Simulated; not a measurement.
Input (RI-MP2/def2-TZVPP): A basis named .json is the Basis Set Exchange file of that set.

Input:
```yaml
crystal:
  periodic: [false, false, false]
  atoms:
    - {symbol: C, position_ang: [-1.30140524, -1.18480293, 0.04320733]}
    - {symbol: I, position_ang: [0.21068024, 0.19180387, -0.00699469]}
    - {symbol: H, position_ang: [-1.68009966, -1.49242257, 1.00329335]}
    - {symbol: H, position_ang: [-1.67752164, -1.56436514, -0.89181858]}
basis:
  gaussian:
    orbitals: def2-TZVPP
    fitting: {mean_field: def2-universal-jkfit, correlation: def2-TZVPP-RIFIT.json}
magnetization: {spin_polarized: true, initial_magnetization: 1}
correlation: {method: mp2, electrons: outside_noble_gas}
```

Output:

```
WARN dft: RAYON_NUM_THREADS=1 ignored (pool sized by the plan → 1); use --threads N
Functional definition: HF
integrals: 0.04 GiB planned
329 factors; integrals over basis functions are off by at most 9.3e-1 eV
320 factors; integrals over basis functions are off by at most 6.6e-1 eV
mean field: 0.20 GiB planned
mean field evaluation 1: about -9132.4301 eV, gradient 1.1e1 eV
mean field evaluation 2: about -9133.3081 eV, gradient 5.8e0 eV
mean field evaluation 4: about -9133.6253 eV, gradient 1.2e0 eV
mean field evaluation 8: about -9133.6657 eV, gradient 1.4e-6 eV
mean field evaluation 16: about -9133.6534 eV, gradient 9.0e-1 eV
mean field -9133.66574244 eV, -335.6560250137 hartree, gradient 1.4e-6 eV, S^2 0.775074; 2 other end points of the search recorded, 0 dependent functions left out
10 core orbitals not correlated
reference -9133.66574244 eV, -335.6560250137 hartree; 7, 6 occupied and 92, 93 virtual orbitals, 320 factors
second order -7.75977723 eV of doubles, -0.00000000 eV of singles
Total energy: -9141.42551967 eV, -335.9411915671 hartree
```
